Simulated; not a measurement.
Values are calculated unless marked as measured or tabulated.
Species: Ac8+. Configuration: [Xe] 4f14 5d10 6s1 6p2 (not the ground configuration). Code: a radial shooting solver on a logarithmic mesh with Libxc functionals. Model: scalar-relativistic Kohn-Sham, r2SCAN, spin-polarised, spherical densities, finite nucleus; open shells are filled with parallel spins first (spin-orbit coupling, left out, can overturn this in heavy ions); meta-GGA in the generalised Kohn-Sham scheme; Fermi nuclear charge, rms radius 5.6697 fm.

Radial electron density D(r) = 4 pi r^2 rho(r):

r (bohr),D(r) (e/bohr),spin D(r)
0.0006522,10.28,0.00228
0.0008699,15.36,0.00338
0.00117,22.87,0.00498
0.00156,33.06,0.00709
0.002081,46.66,0.00980
0.002797,64.29,0.0131
0.003731,84.15,0.0164
0.004976,104.2,0.0192
0.006637,120.2,0.0206
0.008923,127.3,0.0207
0.0119,123.0,0.0223
0.01587,113.9,0.0324
0.02134,115.2,0.0594
0.02846,138.0,0.0935
0.03796,167.4,0.0953
0.05063,168.9,0.0321
0.06808,142.2,-0.0114
0.0908,142.6,0.108
0.1211,165.3,0.189
0.1628,134.7,0.00896
0.2172,98.27,0.151
0.2896,115.4,0.341
0.3863,95.65,-0.00864
0.5194,47.49,0.583
0.6927,34.98,0.607
0.9239,24.97,-0.0391
1.242,10.65,1.85
1.657,4.091,2.71
2.21,1.159,1.08
2.947,0.1224,0.121
3.963,0.002706,0.00270

D(r) has 4 maxima, at r = 0.00914, 0.0442, 0.124, 0.309 bohr, and minima at 0.0182, 0.0786, 0.221 bohr, inside which lie 1.85, 10.90, 30.15 electrons.

Cost: the calculation behind this needed 0.35 s on one thread (processor not recorded).
